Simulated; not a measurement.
Reactions of C2H6AlClO (`C[O][Al]([CH3])[Cl]`).

Program: an electronic-structure code. Geometries: PBE0-D4/def2-TZVP. ΔE: electronic, gas phase. CCSD(T)/CBS adds triple-zeta CCSD(T) − MP2 to the extrapolated MP2 energy (def2 sets, frozen cores). This one scheme is used for every species. Functionals use def2-TZVPP. Elements past krypton have def2 core potentials. For Ge, I outer-core shells are correlated without core-valence functions, which leaves a few kJ/mol of doubt a bond. Scalar relativity is left out up to krypton. One conformer a species, not always the lowest. Close contacts that the SMILES don't draw, and that count in the energies: Cl···Al 2.60 Å in `[CH3][Al]([OH])[CH2]Cl`; Cl···Al 2.55 Å in `C[O][AlH][CH2]Cl`.

```json
{"reaction": "`C[O][Al]([CH3])[Cl]` + NH₃ → `C[O][Al]([CH3])[NH2]` + HCl", "r2SCAN-D4 (eV)": "0.90", "CCSD/CBS(def2) (eV)": "0.88", "MP2/CBS(def2) (eV)": "0.91", "CCSD(T)/CBS(def2) (eV)": "0.88"}
{"reaction": "`C[O][Al]([CH3])[Cl]` + H₂O → `C[O][Al]([OH])[Cl]` + CH₄", "r2SCAN-D4 (eV)": "-1.36", "CCSD/CBS(def2) (eV)": "-1.33", "MP2/CBS(def2) (eV)": "-1.34", "CCSD(T)/CBS(def2) (eV)": "-1.31"}
{"reaction": "`C[O][Al]([CH3])[Cl]` → `[CH3][Al]([OH])[CH2]Cl`", "r2SCAN-D4 (eV)": "1.44", "CCSD/CBS(def2) (eV)": "1.47", "MP2/CBS(def2) (eV)": "1.43", "CCSD(T)/CBS(def2) (eV)": "1.43"}
{"reaction": "`C[O][Al]([CH3])[Cl]` + `[NH2][GeH2][CH2]O` → `C[O][Al]([CH3])[OH]` + `[NH2][GeH2][CH2]Cl`", "r2SCAN-D4 (eV)": "0.10", "CCSD/CBS(def2) (eV)": "0.01", "MP2/CBS(def2) (eV)": "-0.02", "CCSD(T)/CBS(def2) (eV)": "0.02"}
{"reaction": "`C[O][Al]([CH3])[Cl]` + H₂O → `C[O][Al]([CH3])[OH]` + HCl", "r2SCAN-D4 (eV)": "0.37", "CCSD/CBS(def2) (eV)": "0.38", "MP2/CBS(def2) (eV)": "0.41", "CCSD(T)/CBS(def2) (eV)": "0.38"}
{"reaction": "`C[O][Al]([CH3])[Cl]` + `C/N=C(\\C)NC` → `CC1=[N+](C)[Al-]([CH3])([Cl])[N]1C` + CH₃OH", "r2SCAN-D4 (eV)": "-0.60", "CCSD/CBS(def2) (eV)": "-0.59", "MP2/CBS(def2) (eV)": "-0.62", "CCSD(T)/CBS(def2) (eV)": "-0.61"}
{"reaction": "`C[O][Al]([CH3])[Cl]` + H–F → `C[O][Al]([CH3])[F]` + HCl", "r2SCAN-D4 (eV)": "-0.20", "CCSD/CBS(def2) (eV)": "-0.19", "MP2/CBS(def2) (eV)": "-0.14", "CCSD(T)/CBS(def2) (eV)": "-0.18"}
{"reaction": "`C[O][Al]([CH3])[Cl]` → `C[O][AlH][CH2]Cl`", "r2SCAN-D4 (eV)": "2.55", "CCSD/CBS(def2) (eV)": "2.58", "MP2/CBS(def2) (eV)": "2.62", "CCSD(T)/CBS(def2) (eV)": "2.54"}
{"reaction": "`C[O][Al]([CH3])[Cl]` + H₂S → `[CH3][Al]([SH])[Cl]` + CH₃OH", "r2SCAN-D4 (eV)": "0.22", "CCSD/CBS(def2) (eV)": "0.24", "MP2/CBS(def2) (eV)": "0.21", "CCSD(T)/CBS(def2) (eV)": "0.23"}
{"reaction": "`C[O][Al]([CH3])[Cl]` + HI → `[CH3][Al]([Cl])[I]` + CH₃OH", "r2SCAN-D4 (eV)": "-0.14", "CCSD/CBS(def2) (eV)": "-0.18", "MP2/CBS(def2) (eV)": "-0.26", "CCSD(T)/CBS(def2) (eV)": "-0.19"}
```

Largest T1 diagnostic: 0.012, for `CC1=[N+](C)[Al-]([CH3])([Cl])[N]1C`.

Wall times of runs on species here (2 to 21 atoms): PBE0-D4/def2-TZVPP single point (21 runs), 0.15 to 5.5 s each on 2 to 4 threads, plus one NVIDIA H100 GPU for one of the runs; r2SCAN-D4/def2-TZVPP single point (21 runs), 0.45 to 8 s each on 2 to 4 threads, plus one NVIDIA H100 GPU for one of the runs; PBE0-D4/def2-TZVP relaxation (21 runs), 0.6 s to 3 min each on 2 to 4 threads, plus one NVIDIA H100 GPU for one of the runs; CCSD(T)/def2-TZVPP single point (21 runs), 0.25 s to 5.8 min each on 2 to 4 threads, plus one NVIDIA H100 GPU for one of the runs; PBE0-D4/def2-TZVP vibrational analysis (16 runs), 0.8 s to 4.3 min each on 2 to 4 threads. They ran on various AMD EPYC, Arm Neoverse and Intel Xeon processors (where recorded). Some hosts and some GPUs were shared, so the times are rough. The program was a development build.
